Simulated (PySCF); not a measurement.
## LrOF, singlet: molecular constants

Computed with PBE0/[Lr Stuttgart RSC 1997 with ECP60, O def2-SVP, F def2-SVP], scalar-relativistic core potentials, density fitting, no spin–orbit coupling, PySCF.

The structure is a higher-order saddle point with 2 imaginary modes (one degenerate set).

```
Point group                                                                   : C∞v
Bond lengths                                                                  : Lr–F 2.137 Å, Lr–O 1.900 Å
Bond angles                                                                   : F–Lr–O 180.0°
Lowest empty level                                                            : -3.77 eV
Rotational constants                                                          : 0.117 cm⁻¹
Principal quadrupole moments (Buckingham, traceless) about the centre of mass : -32.72, 16.36, 16.36 D Å
Zero-point energy (real modes)                                                : 7.3 kJ/mol
Highest occupied level                                                        : -6.32 eV
Principal polarisabilities                                                    : 34.0, 34.0, 46.7 bohr³
Dipole moment                                                                 : 2.52 D
```

Harmonic modes (masses in u: Lr 262.110, O 15.995, F 18.998):
```tsv
symmetry	ω (cm⁻¹)	IR (km/mol, summed over degenerate members)	μ (u)	type
π	175i	–	19.14	bend
σ+	467	139	20.52	stretch
σ+	747	65.3	16.63	stretch
```

In C∞v the vibrations span π + 2σ+.

Charges (e):
| atom | Mulliken | Löwdin | polar tensor | Mayer order to Lr1 |
| --- | --- | --- | --- | --- |
| Lr1 | 0.96 | 0.58 | 2.03 | – |
| O2 | -0.51 | -0.30 | -1.12 | 2.25 |
| F3 | -0.45 | -0.27 | -0.92 | 0.96 |

Mulliken populations on Lr1 (electrons outside its core potential): s 4.25, p 12.41, d 11.21, f 14.17.

Outer orbital energies (eV). occupied: -14.01, -13.95, -10.30, -9.80, -9.80, -6.86, -6.86, -6.32; empty: -3.77, -1.12, -1.12, -0.18.

Stability towards spin polarisation was not tested. Only a few start shapes were tried, so a lower isomer may exist. At this level a singlet minimum of Cs symmetry lies 122 kJ/mol below this structure. With an element this heavy the missing spin–orbit coupling can shift these numbers.

The final relaxation and frequency run took 85 s on 2 threads of a shared Intel Xeon Platinum 8259CL @ 2.50GHz (Skylake/Cascade Lake) host, with 115 basis functions and 9 gradients; the process peaked at 1.1 GiB. Launch command: `OMP_NUM_THREADS=2 python axn.py task.json out`.
